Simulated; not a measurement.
The gradient vanishes at this geometry of AlH2F (point group C2v).

```xyz
4

Al     0.0275     0.0476     0.0039
H      1.5920    -0.0290     0.0545
H     -0.8211     1.3643     0.0545
F     -0.7985    -1.3829    -0.1128
```
Charge 0, spin multiplicity 1.

**Question.** Is this stationary point a minimum or a saddle point for frozen-core MP2/def2-TZVP, restricted? Give the evidence from the Hessian.

**Answer.** Minimum. Vibrational wavenumbers (cm⁻¹): 563, 650, 786, 854, 2026, 2034.
